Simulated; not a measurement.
Reactions of `OBO[SiH2][SiH3]`.

Computed with an electronic-structure code on PBE0-D4/def2-TZVP structures; ΔE is electronic, products minus reactants. CCSD(T)/CBS adds triple-zeta CCSD(T) − MP2 to the extrapolated MP2 energy (def2 sets, frozen cores). This one scheme is used for every species. Functionals use def2-TZVPP. def2 core potentials past Kr. For Ga, Ge, In outer-core shells are correlated without core-valence functions, which leaves a few kJ/mol of doubt a bond. Scalar relativity is left out up to krypton. Each species was taken in one conformer, which may not be the lowest.

```json
{"reaction": "`OBO[SiH2][SiH3]` + `[InH3]` → `[SiH3][SiH2][InH2]` + `OBO`", "B2PLYP (kJ/mol)": "42"}
{"reaction": "`OBO[SiH2][SiH3]` + CH₄ → `CBO[SiH2][SiH3]` + H₂O", "B2PLYP (kJ/mol)": "151"}
{"reaction": "`OBO[SiH2][SiH3]` + HCl → `[SiH3][SiH2]OBCl` + H₂O", "B2PLYP (kJ/mol)": "48"}
{"reaction": "`OBO[SiH2][SiH3]` + H₂S → `OBS` + `O[SiH2][SiH3]`", "B2PLYP (kJ/mol)": "70"}
{"reaction": "`OBO[SiH2][SiH3]` + HCl → `[SiH3][SiH2]Cl` + `OBO`", "B2PLYP (kJ/mol)": "-11"}
{"reaction": "`OBO[SiH2][SiH3]` + `[GaH2][GeH3]` → `O[BH][GaH][GeH3]` + `O[SiH2][SiH3]`", "B2PLYP (kJ/mol)": "163"}
{"reaction": "`OBO[SiH2][SiH3]` + `BN` → `BN[SiH2][SiH3]` + `OBO`", "B2PLYP (kJ/mol)": "50"}
{"reaction": "`OBO[SiH2][SiH3]` + `[F][AlH2]` → `O[BH][AlH][F]` + `O[SiH2][SiH3]`", "B2PLYP (kJ/mol)": "183"}
{"reaction": "`OBO[SiH2][SiH3]` + `CC(=N)S` → `CC(=N)SBO` + `O[SiH2][SiH3]`", "B2PLYP (kJ/mol)": "78"}
{"reaction": "`OBO[SiH2][SiH3]` + `OBF` → `OBOBF` + `O[SiH2][SiH3]`", "B2PLYP (kJ/mol)": "30"}
```

(1) Give the CCSD(T)/CBS values in the same order. (Best estimate.)

Largest T1 diagnostic: 0.014, for `O[BH][AlH][F]`.

## Answers

(1) The calculation gave: 36, 141, 43, 69, -10, 158, 47, 180, 75, 31 kJ/mol.

Wall-clock times of runs on species here (2 to 14 atoms): PBE0-D4/def2-TZVPP single point (23 runs), 0.2 to 5.5 s each; PBE0-D4/def2-TZVP vibrational analysis (20 runs), 0.8 s to 4.1 min each. They ran on 2 to 4 threads of various AMD EPYC, Arm Neoverse and Intel Xeon processors (where recorded). Some hosts were shared with other jobs. The program was a development build.
